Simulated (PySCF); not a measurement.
# Frontier orbitals and the lowest excitations

Compound: Cu(IH)(OH), C3H5CuN2O (singlet state).
Z-matrix (Å and degrees, PBE0-D3(BJ)/def2-SVP geometry), rows numbered from 1:
```
Cu
C   1  1.8708
N   2  1.3558  1  128.43
C   3  1.3783  2  112.91  1  -179.59
C   4  1.3579  3  105.90  2     0.07
N   2  1.3553  1  129.17  3  -179.46
H   3  1.0111  2  121.99  1     0.24
H   4  1.0860  3  123.32  2  -179.81
H   5  1.0861  4  130.88  3  -179.87
H   6  1.0109  2  121.94  1    -0.28
O   1  1.7861  2  176.30  3     1.31
H  11  0.9623  1  111.24  3  -178.62
```

Theory: TDDFT CAM-B3LYP/def2-SVPD, vertical, gas phase, core orbitals frozen in the response (PySCF 2.14.0, density-fitted response routines).

Frontier orbitals with the atoms that hold most of them (Löwdin shares over 4%, at most four atoms; ? is withheld):

```
orbital  ε (eV)                            atoms
 HOMO-3   -8.65                          Cu1 99%
 HOMO-2   -8.30          Cu1 67%, O11 24%, C2 4%
 HOMO-1   -7.26  Cu1 56%, O11 34%, H12 4%, C2 4%
   HOMO   -7.00                                ?
   LUMO       ?                                ?
 LUMO+1    0.66  C2 32%, Cu1 25%, N6 16%, N3 15%
 LUMO+2    0.85   Cu1 49%, H7 15%, H10 9%, C4 7%
```

(1) Give the leading atoms of the HOMO.

(2) Give the leading atoms of the LUMO.

(3) What is the LUMO energy, and the HOMO–LUMO gap?

Answers

(1) O11 (bonded to Cu and H) 58%; Cu1 (bonded to C and O) 30%; H12 (bonded to O) 5%.

(2) Cu1 (bonded to C and O) 32%; H10 (bonded to N) 14%; C5 (bonded to C, N and H) 12%; C4 (bonded to C, N and H) 9%. By element: copper 32%, carbon 21% or more, hydrogen 14% or more.

(3) ε(LUMO) = 0.50 eV; the gap is 7.50 eV (0.2755 hartree).

Question: How does S1 compare with the orbital gap of 7.50 eV?

Answer: S1 is at 4.35 eV (f = 0.021), 3.15 eV below the gap, made of HOMO-1→LUMO+1 (90%). Its leading pair isn't HOMO and LUMO; the energies of that pair differ by 7.92 eV. Without the coupling terms of the response equations the lowest excitation would equal the gap.

Question: One configuration dominates each of S1 and S5. Which, and how do the shares of the two leading atoms of either orbital change from the occupied to the empty one?

Answer: 
- S1 (4.35 eV, f 0.021), HOMO-1→LUMO+1 (90%): Cu1 56% → 25%, O11 34% → at most 13%, C2 4% → 32%; the Löwdin share of copper is 56% in HOMO-1 and 25% in LUMO+1
- S5 (5.07 eV, f 0.0014), HOMO-2→LUMO+1 (79%): Cu1 67% → 25%, O11 24% → at most 13%, C2 4% → 32%; the Löwdin share of copper is 67% in HOMO-2 and 25% in LUMO+1

The run took 6.1 min wall (with the writing of density and orbital grids) on one thread of an Intel Xeon at 2.50 GHz (shared host), and the process peaked at 1.2 GiB of memory.
